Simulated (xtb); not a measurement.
C4H5O2, charge +1, triplet, at a GFN2-xTB geometry of the parent state (a state made from the parent by changing its charge; the spin is typed, not shown lowest); GFN1-xTB (xtb).

xtb was given this input:
```
$ xtb mol.xyz --gfn 1 --chrg 1 --uhf 2 --json

# file mol.xyz
11

C      1.36182315     0.52551447     0.45916404
C      0.70063296    -0.10666471    -0.73272174
O      1.27393566    -0.36182335    -1.76372116
C     -0.74481166    -0.41494366    -0.57886742
C     -1.50054092    -0.19828021     0.47260859
O     -1.29395766     0.32130308     1.67269156
H      0.86364187     1.46151697     0.70098248
H      2.41114571     0.70874474     0.24322265
H      1.26937993    -0.13152612     1.32085618
H     -1.18166247    -0.86775905    -1.45663885
H     -2.10495020     0.31943035     2.19871356
```

Problem. Write the output that xtb gives for this input, abridged.

Solution. 
```
   ID    Z sym.   atoms
    1    6 C      1, 2, 4, 5
    2    8 O      3, 6
    3    1 H      7-11

           -------------------------------------------------
          |                Calculation Setup                |
           -------------------------------------------------

           -------------------------------------------------
          |                 G F N 1 - x T B                 |
           -------------------------------------------------

          ...................................................
          :                      SETUP                      :
          :.................................................:
          :  # basis functions                  34          :
          :  # atomic orbitals                  34          :
          :  # shells                           22          :
          :  # electrons                        32          :
          :  # halogen bonds                     0          :
          :  max. iterations                   250          :
          :  Hamiltonian                  GFN1-xTB          :
          :  restarted?                      false          :
          :  GBSA solvation                  false          :
          :  PC potential                    false          :
          :  electronic temp.          300.0000000     K    :
          :  accuracy                    1.0000000          :
          :  -> integral cutoff          0.2500000E+02      :
          :  -> integral neglect         0.1000000E-07      :
          :  -> SCF convergence          0.1000000E-05 Eh   :
          :  -> wf. convergence          0.2000000E-04 e    :
          :  Broyden damping             0.4000000          :
          :  net charge                          1          :
          :  unpaired electrons                  2          :
          ...................................................

 iter      E             dE          RMSdq      gap      omega  full diag
   1    -19.9388101 -0.199388E+02  0.789E+00    1.83       0.0  T
   2    -19.9549996 -0.161895E-01  0.567E+00    2.36       1.0  T
   3    -19.9867299 -0.317303E-01  0.341E+00    1.31       1.0  T
   4    -20.0668374 -0.801075E-01  0.103E+00    2.23       1.0  T
   5    -20.0550097  0.118277E-01  0.129E+00    1.86       1.0  T
   6    -20.0872677 -0.322580E-01  0.837E-02    2.05       1.0  T
   7    -20.0873262 -0.585736E-04  0.462E-02    2.07       1.0  T
   8    -20.0873360 -0.975890E-05  0.158E-02    2.07       1.9  T
   9    -20.0872802  0.558040E-04  0.536E-02    2.07       1.0  T
  10    -20.0873296 -0.494644E-04  0.226E-02    2.07       1.3  T
  11    -20.0873380 -0.836982E-05  0.752E-03    2.07       4.0  T
  12    -20.0873389 -0.881127E-06  0.340E-03    2.07       8.9  T
  13    -20.0873391 -0.217216E-06  0.811E-04    2.07      37.2  T
  14    -20.0873391 -0.136062E-07  0.350E-05    2.07     862.3  T
  15    -20.0873391 -0.247482E-10  0.697E-06    2.07    4323.9  T

   *** convergence criteria satisfied after 15 iterations ***

 transition dipole moment (au) for excitation:          16          17
     X       Y       Z
  -0.0166   0.0650  -0.0253  total (au/Debye):    0.072   0.182
 dE (eV)             :    2.153
 oscillator strength :  0.38387E-03

         :::::::::::::::::::::::::::::::::::::::::::::::::::::
         ::                     SUMMARY                     ::
         :::::::::::::::::::::::::::::::::::::::::::::::::::::
         :: total energy             -19.863923099950 Eh    ::
         :: gradient norm              0.113350225554 Eh/a0 ::
         :: HOMO-LUMO gap              2.071205249191 eV    ::
         ::.................................................::
         :: SCC energy               -20.087339131564 Eh    ::
         :: -> electrostatic           0.174702430856 Eh    ::
         :: repulsion energy           0.226999950455 Eh    ::
         :: dispersion energy         -0.003583918841 Eh    ::
[...]
         8        2.0000           -0.8454375             -23.0055
         9        2.0000           -0.8286248             -22.5480
        10        2.0000           -0.8275887             -22.5198
        11        2.0000           -0.7985354             -21.7293
        12        2.0000           -0.7718297             -21.0026
        13        2.0000           -0.7410635             -20.1654
        14        2.0000           -0.7302332             -19.8707
        15        1.5173           -0.6976379             -18.9837
        16        1.4827           -0.6975064             -18.9801
        17        1.0000           -0.6183741             -16.8268 (HOMO)
        18                         -0.5422587             -14.7556 (LUMO)
        19                         -0.4408309             -11.9956
        20                         -0.3473422              -9.4517
        21                         -0.3313386              -9.0162
        22                         -0.3129375              -8.5155
        23                         -0.2732708              -7.4361
        24                         -0.2582664              -7.0278
        25                         -0.1340432              -3.6475
        26                         -0.0701406              -1.9086
        27                         -0.0437767              -1.1912
        28                          0.0519163               1.4127
       ...                                ...                  ...
        34                          0.5107891              13.8993
      -------------------------------------------------------------
                  HL-Gap            0.0761154 Eh            2.0712 eV
             Fermi-level           -0.6389443 Eh          -17.3866 eV

  Mulliken/CM5 charges         n(s)   n(p)   n(d)
     1C    -0.07287 -0.21486   1.043  3.030  0.000
     2C     0.44875  0.47149   1.067  2.485  0.000
     3O    -0.29321 -0.34280   1.733  4.560  0.000
     4C     0.02171 -0.02512   1.097  2.881  0.000
     5C     0.32725  0.34310   1.126  2.546  0.000
     6O    -0.38384 -0.58432   1.699  4.685  0.000
     7H     0.11503  0.17156   0.885  0.000  0.000
     8H     0.12800  0.18338   0.872  0.000  0.000
     9H     0.11503  0.17156   0.885  0.000  0.000
    10H     0.14837  0.20908   0.852  0.000  0.000
    11H     0.44579  0.61695   0.554  0.000  0.000

Wiberg/Mayer (AO) data.
largest (>0.10) Wiberg bond orders for each atom

 ---------------------------------------------------------------------------
     #   Z sym  total        # sym  WBO       # sym  WBO       # sym  WBO
 ---------------------------------------------------------------------------
     1   6 C    3.826 --     8 H    0.963     7 H    0.934     9 H    0.934
                             2 C    0.905
     2   6 C    3.782 --     3 O    1.814     4 C    0.947     1 C    0.905
     3   8 O    2.033 --     2 C    1.814
     4   6 C    3.555 --     5 C    1.555     2 C    0.947    10 H    0.927
     5   6 C    3.081 --     4 C    1.555     6 O    1.350
     6   8 O    2.221 --     5 C    1.350    11 H    0.771
     7   1 H    0.981 --     1 C    0.934
     8   1 H    0.980 --     1 C    0.963
     9   1 H    0.981 --     1 C    0.934
    10   1 H    0.982 --     4 C    0.927
    11   1 H    0.814 --     6 O    0.771
 ---------------------------------------------------------------------------

Topologies differ in total number of bonds
Writing topology from bond orders to xtbtopo.mol

 dipole moment from electron density (au)
     X       Y       Z
  -1.6055   0.1827   1.5204  total (Debye):    5.639

           -------------------------------------------------
          | TOTAL ENERGY              -19.863923099950 Eh   |
          | GRADIENT NORM               0.113350225554 Eh/α |
          | HOMO-LUMO GAP               2.071205249191 eV   |
           -------------------------------------------------

normal termination of xtb
```
